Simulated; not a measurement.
The radon ion Rn4+, 82 electrons, occupied as [Hg] 6p2. Method: scalar-relativistic Kohn-Sham, r2SCAN, spin-polarised, spherical densities, finite nucleus; open shells are filled with parallel spins first (spin-orbit coupling, left out, can overturn this in heavy ions); meta-GGA in the generalised Kohn-Sham scheme; Fermi nuclear charge, rms radius 5.6915 fm; computed with a radial shooting solver on a logarithmic mesh with Libxc functionals.

Unscreened Slater integrals over Kohn-Sham orbitals (hartree). They are taken over the spin-up orbitals.

| integral | value |
|---|---|
| F0(6p,6p) | 0.43236 |
| F2(6p,6p) | 0.23965 |
| F0(6p,6s) | 0.46471 |
| G1(6p,6s) | 0.29873 |
| F0(6p,5d) | 0.52169 |
| F2(6p,5d) | 0.17982 |
| G1(6p,5d) | 0.062100 |
| G3(6p,5d) | 0.056884 |
| F0(6p,5p) | 0.53614 |
| F2(6p,5p) | 0.14869 |
| G0(6p,5p) | 0.026653 |
| G2(6p,5p) | 0.036631 |
| F0(6s,6s) | 0.51050 |
| F0(6s,5d) | 0.59888 |
| G2(6s,5d) | 0.11465 |
| F0(6s,5p) | 0.62017 |
| G1(6s,5p) | 0.052626 |
| F0(5d,5d) | 0.84302 |
| F2(5d,5d) | 0.44558 |
| F4(5d,5d) | 0.30089 |
| F0(5d,5p) | 0.92134 |
| F2(5d,5p) | 0.47616 |
| G1(5d,5p) | 0.58827 |
| G3(5d,5p) | 0.36895 |
| F0(5p,5p) | 1.0318 |
| F2(5p,5p) | 0.55794 |

Derived for the open shells (J is the average intra-shell exchange parameter used in DFT+U). 6p: J = F2/5 = 0.04793 hartree.

The calculation behind this took 0.29 s of wall time on one thread (processor not recorded).
